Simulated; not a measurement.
Results of a calculation; reference values are marked as such.
Species: the mendelevium ion Md4+. Configuration: [Rn] 5f11. Code: a radial shooting solver on a logarithmic mesh with Libxc functionals. Model: scalar-relativistic Kohn-Sham, BLYP, spin-polarised, spherical densities, finite nucleus; open shells are filled with parallel spins first (spin-orbit coupling, left out, can overturn this in heavy ions); Fermi nuclear charge, rms radius 5.89 fm (estimated from 0.836 A^(1/3) + 0.57 fm).

Unscreened Slater integrals over Kohn-Sham orbitals (cm^-1). They are taken over the spin-up orbitals. Empty in this configuration: 6d.

integral    value
F0(5f,5f)  200210
F2(5f,5f)  100280
F4(5f,5f)   65851
F6(5f,5f)   48499
F0(5f,6p)  152790
F2(5f,6p)   65641
G2(5f,6p)   39392
G4(5f,6p)   29755
F0(5f,6s)  177270
G3(5f,6s)   52884
F0(5f,6d)  115900
F2(5f,6d)   37418
F4(5f,6d)   19522
G1(5f,6d)   17703
G3(5f,6d)   14308
G5(5f,6d)   11087
F0(6p,6p)  133260
F2(6p,6p)   73217
F0(6p,6s)  145730
G1(6p,6s)   89203
F0(6p,6d)  107990
F2(6p,6d)   53070
G1(6p,6d)   58821
G3(6p,6d)   37151
F0(6s,6s)  164610
F0(6s,6d)  113170
G2(6s,6d)   28521
F0(6d,6d)   94556
F2(6d,6d)   51314
F4(6d,6d)   34591

Derived for the open shells (J is the average intra-shell exchange parameter used in DFT+U). 5f: F4/F2 = 0.657, F6/F2 = 0.484, J = (286 F2 + 195 F4 + 250 F6)/6435 = 8337 cm^-1.

Timing: the run behind this needed 0.4 s of wall time on one thread (processor not recorded).
